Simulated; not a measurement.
Results of a calculation; reference values are marked as such.
These are the eigenvalues of the occupied orbitals of an atom or ion with whole-number occupations (eV). Code: a radial shooting solver on a logarithmic mesh with Libxc functionals. Model: scalar-relativistic Kohn-Sham, PBEsol, spin-polarised, spherical densities, finite nucleus; Fermi nuclear charge, rms radius of each element as measured or else 0.836 A^(1/3) + 0.57 fm.

| orbital | eigenvalue |
|---|---|
| 1s down | -169840.4 |
| 1s up | -169840.4 |
| 2s up | -33835.33 |
| 2s down | -33835.22 |
| 2p up | -26236.31 |
| 2p down | -26236.21 |
| 3s up | -8965.771 |
| 3s down | -8965.733 |
| 3p up | -6923.028 |
| 3p down | -6922.989 |
| 3d up | -5556.887 |
| 3d down | -5556.814 |
| 4s up | -2508.004 |
| 4s down | -2507.917 |
| 4p up | -1845.473 |
| 4p down | -1845.393 |
| 4d up | -1325.080 |
| 4d down | -1324.985 |
| 4f up | -823.2780 |
| 4f down | -823.1890 |
| 5s up | -636.6359 |
| 5s down | -636.4310 |
| 5p up | -419.1585 |
| 5p down | -418.9813 |
| 5d up | -234.2938 |
| 5d down | -234.1146 |
| 6s up | -126.6971 |
| 6s down | -125.6613 |
| 6p up | -73.1073 |
| 6p down | -71.0538 |
| 5f up | -65.1048 |
| 5f down | -64.5987 |
| 6d up | -32.0530 |

Which element is it, and in what charge state? The configuration may be excited. Open shells, if any, are filled with parallel spins first.

Answer. Z = 107, bohrium, charge +3: Bh3+ in [Rn] 5f14 6d4. The list shows which subshells hold electrons but not how many an open one holds; the 1s level, -6241.5 hartree, gives Z - s = 111.7 by -(Z - s)^2/2, which with screening and relativity narrows Z to a few neighbours, and the depths of the outer levels then fix element, charge and occupations together.

Timing: the run behind this needed 0.28 s (wall time) on one thread (processor not recorded).
